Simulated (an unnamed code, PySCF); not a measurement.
C₅H₄F₂O, SMILES C=C1OC=C(F)[C@H]1F. Atoms are numbered in the order given.

```xyz
12

C      2.3921     0.4881    -0.4266
C      1.0899     0.4519    -0.1626
O      0.2897     1.5659    -0.2733
C     -0.9724     1.2052     0.1003
C     -1.0652    -0.0880     0.4221
F     -2.1375    -0.7362     0.8423
C      0.2577    -0.7481     0.2444
F      0.2418    -1.7176    -0.7381
H      2.8690     1.4096    -0.7639
H      2.9909    -0.4168    -0.3238
H     -1.7226     1.9930     0.0994
H      0.6299    -1.2354     1.1623
```
Charge 0, spin multiplicity 1.

Coordinates come from a PBE0-D3(BJ)/def2-SVP optimisation. The structure was generated by enumeration; whether it is a known compound was not checked. Other conformers were not sampled.

Two levels are set side by side: PBE-D3(BJ)/def2-SVP (unnamed code) and PBE0-D3(BJ)/def2-SVP (unnamed code). Each level has its own optimised geometry; the coordinates shown are those of the second. Frequencies come from the Hessian of PySCF at each geometry. Differences are taken from unrounded values.

```
quantity                            PBE0-D3(BJ)
----------------------------------  -----------
mean bond length (Å)                      1.290
bond C1–C2 (Å)                            1.329
bond C2–O3 (Å)                            1.376
bond C2–C7 (Å)                            1.516
bond O3–C4 (Å)                            1.365
bond C4–C5 (Å)                            1.336
bond C5–F6 (Å)                            1.322
bond C5–C7 (Å)                            1.489
bond C7–F8 (Å)                            1.380
bond C1–H9 (Å)                            1.091
bond C1–H10 (Å)                           1.090
bond C4–H11 (Å)                           1.088
bond C7–H12 (Å)                           1.104
highest harmonic wavenumber (cm⁻¹)         3310
mean harmonic wavenumber (cm⁻¹)            1210
zero-point energy (kcal/mol)              51.88
```

**Question.** What does PBE-D3(BJ) give, and how far is it from PBE0-D3(BJ)? (Estimate from the structure and the level; the computed values follow.)

**Answer.** 
```
quantity                            PBE-D3(BJ)  PBE-D3(BJ) minus PBE0-D3(BJ)
----------------------------------  ----------  ----------------------------
mean bond length (Å)                     1.302                         0.012
bond C1–C2 (Å)                           1.341                         0.012
bond C2–O3 (Å)                           1.390                         0.014
bond C2–C7 (Å)                           1.524                         0.008
bond O3–C4 (Å)                           1.379                         0.015
bond C4–C5 (Å)                           1.350                         0.014
bond C5–F6 (Å)                           1.335                         0.014
bond C5–C7 (Å)                           1.496                         0.007
bond C7–F8 (Å)                           1.403                         0.022
bond C1–H9 (Å)                           1.099                         0.008
bond C1–H10 (Å)                          1.098                         0.008
bond C4–H11 (Å)                          1.096                         0.008
bond C7–H12 (Å)                          1.113                         0.009
highest harmonic wavenumber (cm⁻¹)        3218                           -92
mean harmonic wavenumber (cm⁻¹)           1160                           -50
zero-point energy (kcal/mol)             49.74                         -2.13
```

Exact exchange shortens and stiffens bonds; PBE has none. Differences between two approximate levels are no errors against the true value.
